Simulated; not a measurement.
Values are calculated unless marked as measured or tabulated.
Task: These are the eigenvalues of the occupied orbitals of an atom or ion with whole-number occupations (eV). Level of theory: scalar-relativistic Kohn-Sham, r2SCAN, spin-polarised, spherical densities, finite nucleus; meta-GGA in the generalised Kohn-Sham scheme; Fermi nuclear charge, rms radius of each element as measured or else 0.836 A^(1/3) + 0.57 fm (a radial shooting solver on a logarithmic mesh with Libxc functionals).

orbital  eigenvalue
1s down   -165869.9
1s up     -165869.9
2s up     -32920.20
2s down   -32920.08
2p up     -25655.66
2p down   -25655.55
3s up     -8696.295
3s down   -8696.293
3p up     -6735.488
3p down   -6735.483
3d up     -5397.571
3d down   -5397.515
4s up     -2408.186
4s down   -2408.121
4p up     -1770.612
4p down   -1770.568
4d up     -1258.339
4d down   -1258.274
4f up     -761.7251
4f down   -761.6593
5s up     -584.6681
5s down   -584.4531
5p up     -377.8793
5p down   -377.7170
5d up     -196.5790
5d down   -196.4598
6s up      -92.1563
6s down    -91.3575
6p up      -41.9969
6p down    -39.9374
5f up      -30.0840
5f down    -29.6733
7s up       -7.8593
7s down     -5.6678
6d up       -4.6735

Which element is it, and in what charge state? The configuration may be excited. Open shells, if any, are filled with parallel spins first.

Result: Z = 106, seaborgium, charge 0: Sg in [Rn] 5f14 6d4 7s2. The list shows which subshells hold electrons but not how many an open one holds; the 1s level, -6095.6 hartree, gives Z - s = 110.4 by -(Z - s)^2/2, which with screening and relativity narrows Z to a few neighbours, and the depths of the outer levels then fix element, charge and occupations together.

Timing: the run behind this took 0.49 s of wall time on one thread (processor not recorded).
